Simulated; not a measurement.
`C#C[SiH2]S[SiH3]` → `C#C[SiH2]S` + `[SiH2]`  (silylene loss)

Calculated with an electronic-structure code (gas phase, PBE0-D4/def2-TZVP geometries, no zero-point term in ΔE). CCSD(T)/CBS is the MP2 limit (def2-TZVPP, def2-QZVPP) plus CCSD(T) − MP2 in def2-TZVPP, frozen cores. This one scheme is used for every species. Functionals use def2-TZVPP. B3LYP here is the variant with VWN-RPA as its local correlation; programs differ in this. Each species was taken in one conformer, which may not be the lowest.

(1) Is it downhill or uphill in electronic energy at CCSD(T)/CBS, and by how much? (An estimate is asked.)

(2) What do these levels give: B2PLYP, r2SCAN, B3LYP, CCSD(T)/def2-TZVPP, MP2/def2-QZVPP, MP2/CBS(def2)? (An estimate is asked.)

Largest T1 diagnostic among the species: 0.014.

## Answers

(1) The program gave: Uphill: ΔE = +301.8 kJ/mol.

(2) The calculation gave: B2PLYP 292.7, r2SCAN 319.6, B3LYP 277.2, CCSD(T)/def2-TZVPP 292.0, MP2/def2-QZVPP 323.7, MP2/CBS(def2) 327.6 kJ/mol.

The D4 term adds +18.6 kJ/mol with B3LYP and +10.2 kJ/mol with PBE0; it sums over pairs of atoms, weighted by their polarisabilities, and B3LYP, whose exchange is more repulsive, gets the larger term. From PBE to PBE0 (25 % exact exchange), in def2-TZVPP and without D4, ΔE moves by +10.4 kJ/mol. In def2-TZVPP, CCSD(T) changes the Hartree–Fock value by +15.8 kJ/mol (the triples alone add +6.3 kJ/mol) and MP2 changes it by +41.6 kJ/mol.

Wall times of runs on species here (3 to 11 atoms): CCSD(T)/def2-QZVPP single point, 2.1 s on 2 threads; MP2/def2-QZVPP single point (2 runs), 19 to 24 s each on 2 to 4 threads; PBE0-D4/def2-TZVP relaxation (3 runs), 1.3 to 37 s each on 2 to 4 threads; CCSD(T)/def2-TZVPP single point (3 runs), 0.35 s to 1.9 min each on 2 to 4 threads. They ran on Arm Neoverse V1 or Arm Neoverse V2 (where recorded). Some hosts were shared, and the program was a development build.
